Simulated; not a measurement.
A set of 12 reactions (ligand exchange), with CCSD(T)/CBS values in kJ/mol:

| reaction | ΔE |
| --- | --- |
| `C=C[Si](F)(F)F` + CH₃NH₂ → `CN[Si](F)(F)F` + `C=C` | -64.0 |
| `[SiH3][AlH][Cl]` + PH₃ → `[SiH3][AlH][PH2]` + HCl | 117.1 |
| `[SiH3]OCS[SiH3]` + `N[SiH](O)F` → `O[SiH](F)N[SiH3]` + `OCS[SiH3]` | 30.0 |
| `BO[SiH2]N` + CH₃SH → `BO[SiH2]SC` + NH₃ | -0.1 |
| `O[SiH2][SeH]` + `P[SeH]` → `P[Se][SiH2][SeH]` + H₂O | 22.3 |
| `OC[B](Cl)[GeH3]` + `[OH][GeH3]` → `[GeH3][O][GeH3]` + `OCBCl` | -41.4 |
| `O[Si@H](Cl)C[Si@H](O)Cl` + H–F → `O[Si@H](Cl)C[Si@@H](O)F` + HCl | -43.7 |
| `[CH3][Zr]([OH])([F])[F]` + NH₃ → `[NH2][Zr]([OH])([F])[F]` + CH₄ | -106.3 |
| `C[O][AlH2]` + `NCN` → `NC[NH][AlH2]` + CH₃OH | 37.7 |
| `[SiH3]S[CH2][GeH3]` + `[OH][InH2]` → `[SiH3][O][InH2]` + `S[CH2][GeH3]` | -50.9 |
| `[CH3][AlH][SiH2]S[SiH3]` + H–F → `F[SiH2]S[SiH3]` + `[CH3][AlH2]` | -109.2 |
| `[NH2][Al]([F])[NH][SiH3]` + CH₃SH → `C[S][Al]([NH2])[F]` + `N[SiH3]` | -1.1 |

Computed with an electronic-structure code on PBE0-D4/def2-TZVP structures; ΔE is electronic, products minus reactants. CCSD(T)/CBS is the MP2 limit (def2-TZVPP, def2-QZVPP) plus CCSD(T) − MP2 in def2-TZVPP, frozen cores. This one scheme is used for every species. DFT in def2-TZVPP. B3LYP here is the variant with VWN-RPA as its local correlation; programs differ in this. def2 core potentials past Kr. For Ge, In, Se, Zr outer-core shells are correlated without core-valence functions, which leaves a few kJ/mol of doubt a bond. Scalar relativity is left out up to krypton. One conformer a species, not always the lowest. Close contacts that the SMILES don't draw, and that count in the energies: H···Al 1.98 Å in `[CH3][AlH][SiH2]S[SiH3]`.

Question: Give the mean, mean absolute and largest difference (level minus CCSD(T)/CBS, kJ/mol) for: r2SCAN-D4, PBE0-D4, B3LYP-D4, ωB97X-V, B2PLYP, r2SCAN, B3LYP, HF/def2-TZVPP, MP2/def2-TZVPP, CCSD(T)/def2-TZVPP, HF/def2-QZVPP, MP2/def2-QZVPP, MP2/CBS(def2), CCSD/CBS(def2). (Best estimate.)

Answer: The calculation gave: 
```tsv
level	mean	mean absolute	largest
r2SCAN-D4	0.1	2.6	6.8
PBE0-D4	1.6	6.3	20.0
B3LYP-D4	-0.4	3.2	-8.6
ωB97X-V	-0.1	3.6	9.8
B2PLYP	-1.1	6.6	-19.9
r2SCAN	-0.1	2.7	8.7
B3LYP	-0.8	7.9	-25.1
HF/def2-TZVPP	-4.9	19.4	-57.9
MP2/def2-TZVPP	-0.8	2.3	-6.8
CCSD(T)/def2-TZVPP	0.0	2.4	6.4
HF/def2-QZVPP	-5.3	20.6	-60.9
MP2/def2-QZVPP	-0.9	2.7	-6.0
MP2/CBS(def2)	-0.8	3.2	-6.8
CCSD/CBS(def2)	-0.4	2.9	-8.6
```

The largest T1 diagnostic in the set is 0.017, for `[OH][InH2]` (customary mark 0.02).

CCSD(T)/CBS is a level of theory with its own doubt, and the functionals carry their triple-zeta basis error, so these figures describe this set and don't rank the functionals.

Wall-clock times of runs on species here (2 to 14 atoms): PBE0-D4/def2-TZVPP single point (44 runs), 0.15 to 19 s each on 2 to 4 threads, plus one NVIDIA H100 GPU for 2 of the runs; wB97X-V/def2-TZVPP single point (44 runs), 0.4 to 30 s each on 2 to 4 threads, plus one NVIDIA H100 GPU for 2 of the runs; MP2/def2-QZVPP single point (29 runs), 3.1 to 74 s each on 2 to 4 threads, plus one NVIDIA H100 GPU for 3 of the runs; PBE0-D4/def2-TZVP vibrational analysis (37 runs), 0.8 s to 8.5 min each on 2 to 4 threads, plus one NVIDIA H100 GPU for one of the runs. They ran on various AMD EPYC, Arm Neoverse and Intel Xeon processors (where recorded). Some hosts and some GPUs were shared, so the times are rough. The program was a development build.
